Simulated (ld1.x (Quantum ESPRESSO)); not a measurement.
Plane-wave convergence, ultrasoft potential for Yb

- Element: ytterbium
- Generator: ld1.x (Quantum ESPRESSO) 7.5
- Type: ultrasoft
- Functional: Wu–Cohen
- Relativity: non-relativistic
- Frozen core: [Kr] 4d10
- Valence charge: 24
- Reference configuration: 4f14 5s2 5p6 5d0.5 6s1.5 6p0
- Partial waves: 5s (bound): rcut 1.90, rcutus 2.35 bohr; 6s (bound): rcut 1.90, rcutus 2.35 bohr; 5p (bound): rcut 2.40, rcutus 3.00 bohr; 6p (bound, empty): rcut 2.40, rcutus 3.00 bohr; 5d (bound): rcut 2.85, rcutus 3.30 bohr; 5d channel at 0.25 Ry: rcut 2.85, rcutus 3.30 bohr; 4f (bound): rcut 0.90, rcutus 1.25 bohr; 4f channel at 1.3 Ry: rcut 0.90, rcutus 1.25 bohr
- Local potential: all-electron potential smoothed inside 3.10 bohr (lloc = -2)
- Core correction: none
- Augmentation charge: PSQ, inside the norm-conserving radii

The pseudo-atom Hamiltonian at the reference potential is diagonalised in spherical Bessel functions j_l(qr) that vanish at 20 bohr, with q² up to the cutoff. All-electron valence levels (Ry): 5s -3.3087, 6s -0.2505, 5p -1.8746, 6p -0.0884, 5d -0.0810, 4f -0.5076.

Task: How do the lowest levels (Ry) of each channel move with the cutoff, and are there ghosts?

Result:

```tsv
cutoff (Ry)	s #1	s #2	p #1	p #2	d #1	f #1	Σ f·Δε (mRy)
8	-3.3034	-0.2246	-1.8733	-0.0635	-0.0805	0.0881	8397.4
21	-3.3086	-0.2504	-1.8746	-0.0880	-0.0810	0.0881	8340.3
45	-3.3087	-0.2505	-1.8746	-0.0883	-0.0810	-0.2105	4159.3
80	-3.3087	-0.2505	-1.8746	-0.0883	-0.0810	-0.5029	65.2
140	-3.3087	-0.2505	-1.8746	-0.0883	-0.0810	-0.5074	3.2
260	-3.3087	-0.2505	-1.8746	-0.0883	-0.0810	-0.5076	0.3
400	-3.3087	-0.2505	-1.8746	-0.0883	-0.0810	-0.5076	0.0
```

Result: no extra level below or beside the all-electron valence levels (s, p, d, f tested); 10 mRy is reached at 140 Ry and 1 mRy at 200 Ry.

Test run stopped at test 1 of 7 (negative rho).

Cost: the calculation behind this took 1 s of wall time on one thread (processor not recorded).
